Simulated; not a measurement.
CH4AlN, SMILES `N[C][AlH2]` (charge 0, multiplicity 1).

Cartesian coordinates (Å):
```xyz
7

N     -1.5369     0.1996    -0.1393
C     -0.2827     0.0361    -0.0258
Al     1.5325    -0.1992     0.1391
H     -2.0827    -0.1650    -0.9220
H     -2.1014     0.7092     0.5429
H      2.4557     0.9113    -0.5108
H      2.0155    -1.4919     0.9159
```
Charge 0, multiplicity 1.

Task: Give the natural occupations of the active orbitals, the CASSCF energy and the corrected energy for the program with frozen-core SC-NEVPT2@CASSCF(2e,2o)/cc-pVTZ // PBE0-D3(BJ)/def2-TZVP.

Result: 
| Property | Value |
|---|---|
| natural occupations | 1.96, 0.04 |
| CASSCF energy | -336.5410 Ha |
| corrected energy | -336.9590 Ha |
